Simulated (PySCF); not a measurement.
MoO3, triplet, geometry from GFN2-xTB (such geometries of metal compounds can be far from the true shape) (the multiplicity was imposed; the ground state of d0 MoO3 is a closed-shell singlet) (core potentials on Mo). Base run: PySCF with DF-M062X/def2-TZVPD.

PySCF was given this input:
```python
from pyscf import gto, scf, dft
import numpy

mol = gto.M(
    atom='''
Mo   -0.000000   -0.000000   -0.000000
O    -1.132758   -1.198745   -0.100894
O    -0.102421    1.318933   -0.990069
O     1.235179   -0.120188    1.090962
''',
    basis='def2-tzvpd',
    ecp={'Mo': 'def2-tzvpd'},
    charge=0,
    spin=2,
    verbose=4,
)
print('smallest overlap eigenvalue', numpy.linalg.eigvalsh(mol.intor('int1e_ovlp'))[0])

mf = dft.UKS(mol)
mf.xc = 'm062x'
mf = mf.density_fit(auxbasis='def2-universal-jkfit')
mf.kernel()
mf.analyze()
```

Variants of this job, named by their change (in the `remove_linear_dep_` rows, `lindep`, which triggers the removal, was set to the same value as `threshold`):

```json
[
 {"change": "base", "ΔE vs base (mEh)": "0.000", "basis functions": "160", "orbitals kept": "160", "dipole (D)": "0.19", "SCF cycles": "22", "outcome": "converged"},
 {"change": "remove_linear_dep_ threshold = 1e-2", "ΔE vs base (mEh)": "-", "basis functions": "160", "orbitals kept": "-", "dipole (D)": "-", "SCF cycles": "50", "outcome": "not converged"},
 {"change": "remove_linear_dep_ threshold = 1e-4", "ΔE vs base (mEh)": "0.000", "basis functions": "160", "orbitals kept": "160", "dipole (D)": "0.19", "SCF cycles": "22", "outcome": "converged"},
 {"change": "cart = on", "ΔE vs base (mEh)": "-8.589", "basis functions": "184", "orbitals kept": "184", "dipole (D)": "0.20", "SCF cycles": "23", "outcome": "converged"},
 {"change": "remove_linear_dep_ threshold = 1e-8", "ΔE vs base (mEh)": "0.000", "basis functions": "160", "orbitals kept": "160", "dipole (D)": "0.19", "SCF cycles": "22", "outcome": "converged"},
 {"change": "remove_linear_dep_ threshold = 1e-6", "ΔE vs base (mEh)": "0.000", "basis functions": "160", "orbitals kept": "160", "dipole (D)": "0.19", "SCF cycles": "22", "outcome": "converged"},
 {"change": "remove_linear_dep_ threshold = 1e-5", "ΔE vs base (mEh)": "0.000", "basis functions": "160", "orbitals kept": "160", "dipole (D)": "0.19", "SCF cycles": "22", "outcome": "converged"},
 {"change": "remove_linear_dep_ threshold = 1e-3", "ΔE vs base (mEh)": "-", "basis functions": "160", "orbitals kept": "-", "dipole (D)": "-", "SCF cycles": "50", "outcome": "not converged"}
]
```

Open shells are given as the SCF converged; they aren't shown to be the lowest states, and a large step between rows can be another state.
